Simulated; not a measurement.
Results of a calculation; reference values are marked as such.
Kinetic energies: the exact non-interacting value of the Kohn-Sham orbitals and orbital-free approximations, in hartree. Species: Tc+ [Kr] 4d5 5s1; Zn+ [Ar] 3d10 4s1; K [Ar] 4s1; He [He]. Level of theory: non-relativistic Kohn-Sham, r2SCAN, spin-polarised, spherical densities, point nucleus; meta-GGA in the generalised Kohn-Sham scheme (a radial shooting solver on a logarithmic mesh with Libxc functionals). Every spin shell is full or empty, so the densities are truly spherical. Functionals are evaluated on that one density, not self-consistently.

\begin{tabular}{lrrrr}
functional & Tc+ & Zn+ & K & He \\ \hline
exact & 4204.76 & 1777.86 & 599.263 & 2.87260 \\
Thomas-Fermi & 3972.8 & 1665.3 & 557.54 & 2.5581 \\
TF + vW & 5811.6 & 2543.4 & 902.41 & 5.4307 \\
TF + vW/9 & 4177.1 & 1762.8 & 595.86 & 2.8773 \\
TF + vW/5 & 4340.5 & 1840.9 & 626.52 & 3.1326 \\
LC94 & 4208.8 & 1776.4 & 600.20 & 2.8679 \\
Perdew 92 & 4177.5 & 1763.0 & 595.94 & 2.8779 \\
Thakkar & 4184.1 & 1768.4 & 598.55 & 2.8767 \\
Pearson & 4165.1 & 1755.2 & 590.97 & 2.7396 \\
LKT & 5062.4 & 2193.9 & 770.45 & 4.5732 \\
Ernzerhof & 4190.0 & 1769.7 & 599.13 & 2.9720 \\
\end{tabular}

Time and hardware: 4 timed runs behind this took 0.12 to 0.28 s of wall time each, on one thread (processor not recorded).
